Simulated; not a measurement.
Ionisation ladder of plutonium, from Pu LXXXIX to Pu XCIV. Each ion is in the ground configuration listed by NIST, and IE = E(next ion) - E(this ion), with E = 0 for the bare nucleus. Calculated with a radial shooting solver on a logarithmic mesh with Libxc functionals: Dirac Kohn-Sham, exchange-only PBE, spin-unpolarised, spherical densities, finite nucleus; open shells fill j = l - 1/2 first; Fermi nuclear charge, rms radius 5.8948 fm.

| species | configuration | IE, Delta-SCF (eV) | -e(HOMO) (eV) | HOMO | IE, NIST (eV) | kind | error (eV) |
|---|---|---|---|---|---|---|---|
| Pu LXXXIX | [He] 2s2 2p2 | 32946 | 32671 | 2p1/2 | 32800 | theory | +146.4 |
| Pu XC | [He] 2s2 2p1 | 33497 | 33222 | 2p1/2 | 33400 | theory | +96.8 |
| Pu XCI | [He] 2s2 | 34287 | 34073 | 2s1/2 | 34100 | theory | +186.5 |
| Pu XCII | [He] 2s1 | 34704 | 34498 | 2s1/2 | 34626 | theory | +78.2 |
| Pu XCIII | [He] | 137106 | 136215 | 1s1/2 | 136305 | theory | +800.8 |
| Pu XCIV | 1s1 | 138767 | 137982 | 1s1/2 | 138640 | theory | +127.1 |

Reference values: NIST Atomic Spectra Database (exp. = measured, semi-emp. = semi-empirical, theory = theoretical value adopted there). Errors are taken from the NIST values before rounding. The ionisation energy per charge of the ion left behind rises most, in proportion, at Pu XCIII ([He]), from 377.22 to 1474.3 eV. Spin polarisation and multiplet splitting are left out, so open shells lie too high by an amount that depends on their filling.

Beside tabulated values, note that spin-unpolarised runs miss the spin-polarisation part of the exchange energy of open shells.

Timing: 6 timed runs behind this took 0.02 to 0.05 s of wall time each (median 0.03 s), on one thread (processor not recorded).
